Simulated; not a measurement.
`FC1=CB[SiH2]1` + H₂ → `B1C=C[SiH2]1` + H–F at 700 K and 1 bar (hydrogenolysis of a C–F bond).

Gas-phase electronic energies from the program, PBE0-D4/def2-TZVP geometries. CCSD(T)/CBS adds triple-zeta CCSD(T) − MP2 to the extrapolated MP2 energy (def2 sets, frozen cores). This one scheme is used for every species.

```
        species  CCSD(T)/CBS energy (Eh)  H − E (kJ/mol)  S (J/(mol·K))
`FC1=CB[SiH2]1`               -492.10843           208.2          416.2
             H₂                 -1.17544            46.8          155.3
 `B1C=C[SiH2]1`               -392.91538           221.2          386.4
            H–F               -100.39570            45.2          198.5
```

H − E and S are ideal-gas, rigid-rotor, harmonic terms from PBE0-D4/def2-TZVP, for one conformer and one mirror image of each species. For small species the MP2-based limit differs from directly extrapolated CCSD(T) by up to some mEh (0.8 for H₂); such offsets cancel only in part. 1 Eh = 2625.50 kJ/mol, R = 8.31446 J/(mol·K).

**Question.** By hand: ΔE, ΔH, ΔS and ΔG.

**Answer.** ΔE = (-392.91538) + (-100.39570) − (-492.10843) − (-1.17544) = -0.02721 Eh = -71.4 kJ/mol. Δ(H − E) = 221.2 + 45.2 − 208.2 − 46.8 = 11.4, so ΔH = -60.0 kJ/mol. ΔS = 386.4 + 198.5 − 416.2 − 155.3 = 13.4 J/(mol·K). ΔG = -60.0 − 700 × (13.4)/1000 = -69.4 kJ/mol.

**Question.** By hand: the equilibrium constant, and the temperature at which ΔG would vanish if ΔH and ΔS stayed fixed.

**Answer.** log₁₀ K = −ΔG/(RT ln 10) = 5.2. ΔH and −TΔS have one sign here, so there is no such temperature.

The number of gas molecules stays the same, so ΔS is small and ΔH decides. A doubt of 5 kJ/mol in ΔE shifts log₁₀ K by 0.4 here. Other conformers and mirror images would add mixing entropy, several J/(mol·K) or more a flexible species. These are equilibria of isolated gas molecules and say nothing of rates. Largest T1 diagnostic: 0.014 (customary marks: 0.02 for closed shells, 0.045 for open ones).

Wall-clock times of runs on species here (2 to 9 atoms): PBE0-D4/def2-TZVP relaxation (4 runs), 0.15 to 55 s each; PBE0-D4/def2-TZVP vibrational analysis (4 runs), 0.15 s to 3.1 min each. They ran on 2 threads of Arm Neoverse V1 or Arm Neoverse V2 (where recorded). Some hosts were shared with other jobs. The program was a development build.
